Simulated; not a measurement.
Po47+, configuration [Kr] 4d1. Method: scalar-relativistic Kohn-Sham, PBEsol, spin-polarised, spherical densities, finite nucleus; open shells are filled with parallel spins first (spin-orbit coupling, left out, can overturn this in heavy ions); Fermi nuclear charge, rms radius 5.5628 fm; computed with a radial shooting solver on a logarithmic mesh with Libxc functionals.

Normalised radial functions P(r) = r R(r), r in bohr:

r          3d up  3d down  4d down
0.001547  0.0002   0.0002   0.0001
0.001967  0.0004   0.0004   0.0003
0.002501  0.0008   0.0008   0.0005
0.003179  0.0015   0.0015   0.0010
0.004042  0.0028   0.0028   0.0019
0.005138  0.0054   0.0054   0.0035
0.006531  0.0102   0.0102   0.0067
0.008303  0.0190   0.0190   0.0125
0.01047   0.0347   0.0347   0.0227
0.01331   0.0636   0.0636   0.0416
0.01692   0.1149   0.1149   0.0749
0.02151   0.2029   0.2029   0.1319
0.02735   0.3479   0.3479   0.2249
0.03477   0.5747   0.5747   0.3681
0.0442    0.9056   0.9056   0.5713
0.05618   1.3450   1.3450   0.8263
0.07085   1.8382   1.8381   1.0791
0.09007   2.3223   2.3222   1.2476
0.1145    2.6234   2.6234   1.1696
0.1456    2.5816   2.5819   0.7003
0.1851    2.1426   2.1429  -0.1674
0.2352    1.4401   1.4400  -1.1799
0.2991    0.7447   0.7441  -1.8685
0.3802    0.2769   0.2764  -1.8614
0.4794    0.0715   0.0714  -1.2782
0.6095    0.0105   0.0105  -0.5724
0.7748    0.0008   0.0008  -0.1556
0.985     0.0000   0.0000  -0.0228

3d up: eigenvalue -4984.5 eV, 0 radial nodes, <r> = 0.152 bohr, 90 % of the charge inside 0.234 bohr. 3d down: eigenvalue -4983.2 eV, 0 radial nodes, <r> = 0.152 bohr, 90 % of the charge inside 0.234 bohr. 4d down (empty): eigenvalue -2427.5 eV, 1 radial node at r = 0.178 bohr, <r> = 0.345 bohr, 90 % of the charge inside 0.501 bohr.

Cost: the calculation behind this took 0.19 s on one thread (processor not recorded).
